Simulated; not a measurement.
Reaction (cleavage of the Si–Al bond): `C[SiH](C)[AlH][Cl]` + `[NH2][GaH2]` → `C[SiH](C)[NH][GaH2]` + `[AlH2][Cl]`

Isolated molecules relaxed with PBE0-D4/def2-TZVP; ΔE leaves out vibrations. CBS: MP2 limit from def2 TZ/QZ plus the TZ coupled-cluster correction, frozen cores. This one scheme is used for every species. DFT in def2-TZVPP. B3LYP here is the variant with VWN-RPA as its local correlation; programs differ in this. For Ga outer-core shells are correlated without core-valence functions, which leaves a few kJ/mol of doubt a bond. Scalar relativity is left out up to krypton. One conformer a species, not always the lowest.

```csv
level,ΔE (eV)
B3LYP-D4,-0.67
MP2/def2-TZVPP,-0.77
```

(1) What does CCSD(T)/CBS give? (Estimate.)

Largest T1 diagnostic among the species: 0.014.

Results:

(1) The calculation gave: -0.68 eV. The listed levels differ from it by 0.01, -0.09 eV.

The D4 term adds −0.07 eV with B3LYP and −0.04 eV with PBE0; it sums over pairs of atoms, weighted by their polarisabilities, and B3LYP, whose exchange is more repulsive, gets the larger term. From PBE to PBE0 (25 % exact exchange), in def2-TZVPP and without D4, ΔE moves by −0.08 eV.

CCSD(T)/CBS has its own doubt, a few kJ/mol and more with outer-core shells, so smaller differences from it don't rank the levels.

Wall-clock times of runs on species here: PBE0-D4/def2-TZVP relaxation (4 runs), 1.8 to 96 s each. They ran on 2 to 4 threads of various AMD EPYC and Arm Neoverse processors, plus one NVIDIA H100 GPU for one of the runs. Shared hosts and GPUs; development build.
